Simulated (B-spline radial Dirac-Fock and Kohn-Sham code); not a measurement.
How the binding energies of Cm⁴⁺ add up

System: the Cm⁴⁺ ion in the configuration [Rn] 5f6, inside a Watson sphere of charge -4 and radius 1.8 Å (a model of the Madelung potential; inside it an electron's potential energy is raised by 32.0 eV); nuclear rms radius 5.8153 fm (A = 247).

Method: multi-electron Dirac-Fock with separately optimised hole states, Breit and Lamb-shift corrections added in first order. Computed with a radial finite-basis atomic code. No correlation. Energies are counted from the vacuum level.

All terms are in eV, carry their sign (relaxation lowers the binding energy) and add up to the binding energy; ⟨r⟩ is the mean radius of the orbital in the initial state.

```
  subshell  −ε (Koopmans)  relaxation    Gaunt  retardation  self-energy  vacuum polarisation  binding energy  ⟨r⟩ (bohr)
    K (1s)       129214.2     -108.15  -617.48        60.03      -406.76               108.31        128250.1       0.013
   L1 (2s)        24738.8      -64.54   -76.79         6.07       -68.50                17.72         24552.8       0.053
L2 (2p1/2)        23865.9      -70.70  -129.01        11.86        -7.48                 2.43         23673.0       0.043
L3 (2p3/2)        19121.6      -63.72   -79.83        19.48        -6.36                -0.51         18990.7       0.053
   M1 (3s)         6429.4      -36.61   -15.47         1.24       -16.11                 4.18          6366.7       0.138
M2 (3p1/2)         6031.8      -38.33   -25.87         1.91        -2.18                 0.64          5968.0       0.129
M3 (3p3/2)         4915.9      -34.48   -15.49         3.99        -1.71                -0.16          4868.1       0.148
M4 (3d3/2)         4296.1      -38.37   -11.51         1.14         0.99                -0.18          4248.2       0.128
M5 (3d5/2)         4077.0      -37.13    -8.10         1.25         0.44                -0.17          4033.3       0.134
   N1 (4s)         1736.3      -17.12    -3.62         0.29        -4.35                 1.14          1712.7       0.298
N2 (4p1/2)         1553.4      -17.34    -6.16         0.43        -0.50                 0.16          1530.0       0.296
N3 (4p3/2)         1252.6      -15.32    -3.30         0.97        -0.39                -0.06          1234.5       0.332
N4 (4d3/2)          962.6      -15.71    -1.93         0.15         0.30                -0.06           945.4       0.328
N5 (4d5/2)          907.8      -15.13    -1.10         0.19         0.17                -0.05           891.8       0.338
N6 (4f5/2)          525.3      -16.15     0.04        -0.11         0.28                -0.04           509.3       0.324
N7 (4f7/2)          510.7      -15.84     0.42        -0.10         0.22                -0.04           495.3       0.330
   O1 (5s)          418.5       -6.78    -0.80         0.05        -1.11                 0.29           410.1       0.618
O2 (5p1/2)          342.7       -6.48    -1.35         0.08        -0.09                 0.04           334.9       0.639
O3 (5p3/2)          268.2       -5.43    -0.63         0.21        -0.06                -0.02           262.3       0.715
O4 (5d3/2)          153.8       -4.68    -0.22         0.01         0.09                -0.02           149.0       0.790
O5 (5d5/2)          142.3       -4.38    -0.06         0.02         0.06                -0.02           138.0       0.817
 O6,7 (5f)          21.55       -2.33     0.15        -0.03         0.05                -0.01           19.38       1.148
   P1 (6s)          73.88       -1.20    -0.15         0.01        -0.24                 0.06           72.36       1.344
P2 (6p1/2)          48.27       -1.04    -0.23         0.01        -0.01                 0.01           46.99       1.463
P3 (6p3/2)          34.06       -0.69    -0.09         0.04         0.00                -0.01           33.31       1.666
```

For the deepest level, K (1s), the Breit terms make up -0.435 % of the binding energy, QED -0.233 % and orbital relaxation -0.084 %.

Spin-orbit splittings: 2p 4682.3 eV, 3p 1099.9 eV, 3d 215.0 eV, 4p 295.5 eV, 4d 53.54 eV, 4f 13.97 eV, 5p 72.62 eV, 5d 11.01 eV.
